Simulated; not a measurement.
Consider the formal exchange of groups at a B–C bond: `B[CH2][SnH2][Cl]` + `[SbH2][TeH]` → `[BH2][SbH][TeH]` + `[CH3][SnH2][Cl]`.

Computed with an electronic-structure code on PBE0-D4/def2-TZVP structures; ΔE is electronic, products minus reactants. CCSD(T)/CBS is the MP2 limit (def2-TZVPP, def2-QZVPP) plus CCSD(T) − MP2 in def2-TZVPP, frozen cores. DFT in def2-TZVPP. B3LYP here is the variant with VWN-RPA as its local correlation; programs differ in this. def2 core potentials past Kr. For Sb, Sn, Te outer-core shells are correlated without core-valence functions, which leaves a few kJ/mol of doubt a bond. One conformer a species, not always the lowest.

`B[CH2][SnH2][Cl]`:

Cartesian coordinates in Å:
```
B -1.560 -0.129 -0.199
C -0.258 -0.434 -0.921
Sn 1.097 0.139 0.692
Cl 1.955 2.209 0.044
H -2.006 0.983 -0.198
H -2.097 -0.971 0.465
H 0.066 0.234 -1.720
H 0.001 -1.474 -1.122
H 2.412 -0.940 0.737
H 0.390 0.382 2.221
```

`[SbH2][TeH]`:

Z-matrix (Å, degrees):
```
Sb
Te 1 2.765
H 1 1.709 2 94.9
H 1 1.709 2 94.8 3 -91.4
H 2 1.657 1 94.2 3 45.9
```

`[BH2][SbH][TeH]`:

Cartesian coordinates in Å:
```
B 0.030 -0.785 1.365
Sb -0.254 1.046 0.167
Te 0.645 -0.021 -2.203
H 1.049 -1.397 1.273
H -0.789 -1.087 2.179
H -1.922 0.796 -0.093
H 1.241 1.448 -2.688
```

`[CH3][SnH2][Cl]`:

```xyz
8

C    -0.580   -1.030    0.019
Sn    0.460    0.809   -0.224
Cl    0.861    1.600    1.943
H    -1.504   -0.850    0.568
H    -0.816   -1.460   -0.956
H     0.043   -1.725    0.580
H     1.999    0.635   -0.939
H    -0.463    2.021   -0.990
```

(1) Is it downhill or uphill in electronic energy at CCSD(T)/CBS, and by how much? (Estimate.)

(2) What do these levels give: r2SCAN-D4, ωB97X-V, ωB97M-V, B2PLYP, B3LYP, HF/def2-TZVPP, CCSD/def2-TZVPP, CCSD(T)/def2-TZVPP, HF/def2-QZVPP, MP2/def2-QZVPP, SCS-MP2/def2-QZVPP, MP2/CBS(def2)? (Best estimate.)

Largest T1 diagnostic among the species: 0.013.

## Answers

(1) Computed: Uphill: ΔE = +2.9 kcal/mol.

(2) Computed: r2SCAN-D4 4.3, ωB97X-V 3.7, ωB97M-V 4.6, B2PLYP 3.6, B3LYP 4.1, HF/def2-TZVPP 2.6, CCSD/def2-TZVPP 3.2, CCSD(T)/def2-TZVPP 3.3, HF/def2-QZVPP 2.7, MP2/def2-QZVPP 2.6, SCS-MP2/def2-QZVPP 2.8, MP2/CBS(def2) 2.4 kcal/mol.

Wall times of runs on species here (5 to 10 atoms): PBE0-D4/def2-TZVPP single point (4 runs), 1.6 to 3.2 s each on 2 to 4 threads; B97M-V/def2-TZVPP single point (3 runs), 5.5 to 13 s each on 2 threads; wB97X-V/def2-TZVPP single point (4 runs), 5.5 to 10 s each on 2 to 4 threads; MP2/def2-QZVPP single point (4 runs), 6 to 20 s each on 2 to 4 threads; PBE0-D4/def2-TZVP relaxation (4 runs), 11 to 45 s each on 2 to 4 threads; CCSD(T)/def2-TZVPP single point (4 runs), 30 s to 2.7 min each on 2 to 4 threads. They ran on Arm Neoverse V1 or Arm Neoverse V2 (where recorded). Some hosts were shared, and the program was a development build.
